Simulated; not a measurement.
The numbers below are computed, except where a source is named.
Neutral hydrogen, 1 electrons, occupied as 1s1 (the NIST ground configuration). Level of theory: non-relativistic Kohn-Sham, PW91, spin-polarised, spherical densities, point nucleus; open shells are filled with parallel spins first (a radial shooting solver on a logarithmic mesh with Libxc functionals).

Radial electron density D(r) = 4 pi r^2 rho(r):

```
   r/bohr * D(r) (the largest magnitude, 0.526, reaches the edge; | marks zero)
  0.05023 |*
  0.05848 |*
  0.06808 | *
  0.07925 | *
  0.09226 |  *
   0.1074 |   *
    0.125 |    *
   0.1456 |      *
   0.1695 |        *
   0.1973 |          *
   0.2297 |             *
   0.2695 |                 *
   0.3138 |                     *
   0.3653 |                          *
   0.4252 |                                *
    0.495 |                                     *
   0.5763 |                                           *
   0.6709 |                                                *
    0.781 |                                                    *
   0.9093 |                                                      *
    1.059 |                                                      *
    1.232 |                                                   *
    1.435 |                                              *
     1.67 |                                       *
    1.944 |                               *
    2.263 |                      *
    2.635 |              *
    3.068 |        *
    3.571 |    *
    4.157 | *
     4.84 |*
    5.634 *
```

D(r) has 1 maximum, at r = 0.985 bohr.

Time and hardware: the calculation behind this took 0.05 s of wall time on one thread (processor not recorded).
